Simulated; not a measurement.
All-electron atom: La2+ in [Xe] 5d0.75 6p0.25 (fractional occupations, a model configuration). Method: non-relativistic Kohn-Sham, Tao-Mo meta-GGA, spin-polarised, spherical densities, point nucleus; open shells are filled with parallel spins first (spin-orbit coupling, left out, can overturn this in heavy ions); meta-GGA in the generalised Kohn-Sham scheme; relativity is left out, which matters for an element this heavy; computed with a radial shooting solver on a logarithmic mesh with Libxc functionals.

Local quantities along the radius. ELF = 1/(1 + alpha^2) is the electron localisation function; alpha = (tau - tau_W)/tau_unif compares the Pauli kinetic energy density with that of the uniform gas (summed over spins).

```
   r/bohr * ELF (the largest magnitude, 1, reaches the edge; | marks zero)
 0.001026 |                                                      *
 0.001194 |                                                      *
 0.001402 |                                                      *
 0.001632 |                                                      *
   0.0019 |                                                      *
 0.002211 |                                                      *
 0.002595 |                                                      *
 0.003021 |                                                      *
 0.003517 |                                                      *
 0.004095 |                                                      *
 0.004805 |                                                      *
 0.005594 |                                                      *
 0.006512 |                                                      *
 0.007581 |                                                      *
 0.008897 |                                                      *
  0.01036 |                                                      *
  0.01206 |                                                     *
  0.01404 |                                                     *
  0.01647 |                                                    *
  0.01918 |                                                 *
  0.02232 |                                            *
  0.02599 |                                   *
  0.03026 |                         *
  0.03551 |                  *
  0.04133 |                 *
  0.04812 |                    *
  0.05602 |                            *
  0.06574 |                                   *
  0.07653 |                                       *
  0.08909 |                                       *
   0.1037 |                                 *
   0.1217 |                        *
   0.1417 |                  *
    0.165 |                    *
    0.192 |                             *
   0.2254 |                                      *
   0.2623 |                                         *
   0.3054 |                                    *
   0.3556 |                     *
   0.4172 |          *
   0.4857 |                *
   0.5655 |                                  *
   0.6583 |                                          *
   0.7664 |                                        *
   0.8994 |                             *
    1.047 |               *
    1.219 |            *
    1.419 |                         *
    1.665 |                                        *
    1.939 |                                           *
    2.257 |                                       *
    2.627 |                         *
    3.083 |        *
    3.589 |  *
    4.178 | *
    4.864 | *
    5.708 |  *
    6.645 | *
    7.736 |*
    9.006 *
    10.57 *
```

On this mesh the ELF has minima near r = 0.041, 0.14, 0.42, 1.2 bohr, which separate the shells, and maxima near 0.077 (0.73), 0.26 (0.76), 0.66 (0.77), 1.9 (0.81).

The calculation behind this took 0.28 s on one thread (processor not recorded).
